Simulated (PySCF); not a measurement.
**A survey of $^{15}$N NMR shifts**

Theory: PBE0/pcSseg-1 with gauge-including orbitals, coordinates at the GFN2-xTB level, in PySCF 2.14 (single conformer, non-relativistic Hamiltonian, no solvent model, fast rotation and ring inversion assumed for equivalent nuclei).

Shieldings were converted by a linear fit to measured shifts: $^{15}$N: δ = -148.07 − 0.921σ (rms 6.3 ppm, 71 shifts vs CH3NO2, solution or neat liquid). Occasional misses reach two or three times the rms, and more in compound classes unlike the fitted ones.

Task: Give the $^{15}$N shifts of `CO[C@@H](CC#N)[Si@@H](N)O[SiH3]`, `C=C(n1cccc1)[Si@@H](N)F`.

Result: 
```json
{"compound": "[CH3:1][O:2][C@@H:3]([CH2:4][C:5]#[N:6])[Si@@H:7]([NH2:8])[O:9][SiH3:10]", "environment": "N6: nitrile nitrogen", "δ (ppm)": "-116.1"}
{"compound": "[CH3:1][O:2][C@@H:3]([CH2:4][C:5]#[N:6])[Si@@H:7]([NH2:8])[O:9][SiH3:10]", "environment": "N8: nitrogen bonded to Si, 2 H", "δ (ppm)": "-373.5"}
{"compound": "[CH2:1]=[C:2]([n:3]1[cH:4][cH:5][cH:6][cH:7]1)[Si@@H:8]([NH2:9])[F:10]", "environment": "N3: pyrrole-type ring nitrogen", "δ (ppm)": "-203.5"}
{"compound": "[CH2:1]=[C:2]([n:3]1[cH:4][cH:5][cH:6][cH:7]1)[Si@@H:8]([NH2:9])[F:10]", "environment": "N9: nitrogen bonded to Si, 2 H", "δ (ppm)": "-369.4"}
```

Task: Order these by $^{15}$N shift, lowest first.
A. C=N[SiH2][C@@H](C)CC=O
B. NC(=O)[C@H]1CC[SiH2]C1
C. [SiH3]N([SiH3])[Si@H]([SiH3])Cl
D. N#CCCCC[SiH2]O
E. C=C[C@H](C)NC(=O)[SiH3]

Result: C (-389.4 ppm, nitrogen bonded to 3 Si), B (-289.7 ppm, amide-type nitrogen), E (-238.3 ppm, amide-type nitrogen), D (-120.6 ppm, nitrile nitrogen), A (-6.0 ppm, imine nitrogen).

Timing: 7 timed runs behind this (PBE0/pcSseg-1 NMR shielding; inputs of 16 to 22 atoms) took 34 s to 2.1 min of wall time each (median 55 s), on one thread of various Arm Neoverse processors. The hosts were shared, so the times are rough.
